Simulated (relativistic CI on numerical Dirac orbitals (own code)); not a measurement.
# Line list: Electric-dipole lines, Ra³⁹⁺

These numbers are calculated, not measured: Dirac-Coulomb-Breit CI, orbitals from a KLI potential per configuration, a model potential for QED, unscaled Slater integrals (own radial code, finite nucleus).

Configurations in the expansion (outside the closed core [Ar] 3d10): 4s2 4p6 4d10 4f3, 4s2 4p6 4d9 4f4, 4s2 4p6 4d10 4f2 5s, 4s2 4p5 4d10 4f4, 4s2 4p6 4d10 4f2 5p, 4s2 4p6 4d10 4f 5s2, 4s 4p6 4d10 4f4, 4s2 4p6 4d10 4f 5s 5p, 4s2 4p6 4d10 4f2 5d, 4s2 4p6 4d9 4f3 5s, 4s2 4p6 4d9 4f2 5s2, 4s2 4p6 4d10 4f2 6s, 4s 4p6 4d10 4f2 5s2. Levels of other configurations are missing.

```csv
λ vac (nm),Lower,Upper,A (s⁻¹),E lower (cm⁻¹),E upper (cm⁻¹)
4.0636,4s2 4p6 4d10 4f3 4I°_9/2 [1],4s2 4p6 4d9 4f4 2G_9/2 [199],2.27e+10,0,2460879
4.0680,4s2 4p6 4d10 4f3 4I°_9/2 [1],4s2 4p6 4d9 4f4 4H_7/2 [197],2.11e+10,0,2458205
4.0710,4s2 4p6 4d10 4f3 4I°_9/2 [1],4s2 4p6 4d9 4f4 4G_9/2 [194],7.86e+09,0,2456377
4.0790,4s2 4p6 4d10 4f3 4I°_9/2 [1],4s2 4p6 4d9 4f4 4I_9/2 [189],2.41e+11,0,2451606
4.0847,4s2 4p6 4d10 4f3 4I°_9/2 [1],4s2 4p6 4d9 4f4 4G_9/2 [179],3.21e+10,0,2448136
4.0921,4s2 4p6 4d10 4f3 4I°_9/2 [1],4s2 4p6 4d9 4f4 4D_7/2 [175],1.68e+10,0,2443749
4.1022,4s2 4p6 4d10 4f3 4I°_9/2 [1],4s2 4p6 4d9 4f4 4H_7/2 [168],6.80e+10,0,2437732
4.1053,4s2 4p6 4d10 4f3 4I°_9/2 [1],4s2 4p6 4d9 4f4 4G_7/2 [165],9.88e+10,0,2435865
4.1147,4s2 4p6 4d10 4f3 4I°_9/2 [1],4s2 4p6 4d9 4f4 2G_9/2 [160],8.28e+09,0,2430306
4.1355,4s2 4p6 4d10 4f3 4I°_9/2 [1],4s2 4p6 4d9 4f4 4G_7/2 [142],1.14e+10,0,2418112
4.1394,4s2 4p6 4d10 4f3 4I°_9/2 [1],4s2 4p6 4d9 4f4 4F_7/2 [139],8.15e+09,0,2415816
4.1639,4s2 4p6 4d10 4f3 4F°_3/2 [2],4s2 4p6 4d9 4f4 4D_3/2 [195],2.39e+10,55770,2457393
4.1731,4s2 4p6 4d10 4f3 4F°_3/2 [2],4s2 4p6 4d9 4f4 4D_3/2 [190],3.57e+10,55770,2452084
4.1890,4s2 4p6 4d10 4f3 4I°_9/2 [1],4s2 4p6 4d9 4f4 4I_9/2 [114],1.38e+10,0,2387215
4.1902,4s2 4p6 4d10 4f3 4I°_11/2 [3],4s2 4p6 4d9 4f4 4H_13/2 [200],1.01e+10,74926,2461425
4.1991,4s2 4p6 4d10 4f3 4I°_11/2 [3],4s2 4p6 4d9 4f4 4G_9/2 [194],1.18e+10,74926,2456377
4.2356,4s2 4p6 4d10 4f3 4G°_5/2 [4],4s2 4p6 4d9 4f4 4G_7/2 [182],1.16e+10,88402,2449336
4.2954,4s2 4p6 4d10 4f3 2G°_7/2 [9],4s2 4p6 4d9 4f4 4G_9/2 [194],1.21e+10,128297,2456377
4.3185,4s2 4p6 4d10 4f3 2G°_9/2 [5],4s2 4p6 4d9 4f4 4K_11/2 [147],8.65e+09,106577,2422181
4.3386,4s2 4p6 4d10 4f3 2K°_15/2 [10],4s2 4p6 4d9 4f4 4K_17/2 [184],7.30e+09,144721,2449601
```

Terms are leading LS components. Brackets give the number of a level in order of energy, since labels repeat. The list gives strong lines, with weight on those to low levels, without lines whose two gauges differ by over a factor of 2.5, among the lowest 200 of 2977 levels, so that lines to higher ones, which can be the strongest, are missing. Levels whose partners in the same complex of configurations lie outside the list can be far off, and so can their lines. Rates are taken at the computed energies, electric ones in the length gauge.

At this charge energies of transitions that change n are usually good to better than 1 %, and those within a shell (Δn = 0) to a few per cent. Terms inside the open d or f shell come out 10 to 20 % too wide with unscaled integrals.

LS names give the leading component of a level, which can be under half, so a name can repeat, a term be missing and a line seem to break the LS rules.

The calculation behind this needed 2 s (wall time) on one thread (processor not recorded).
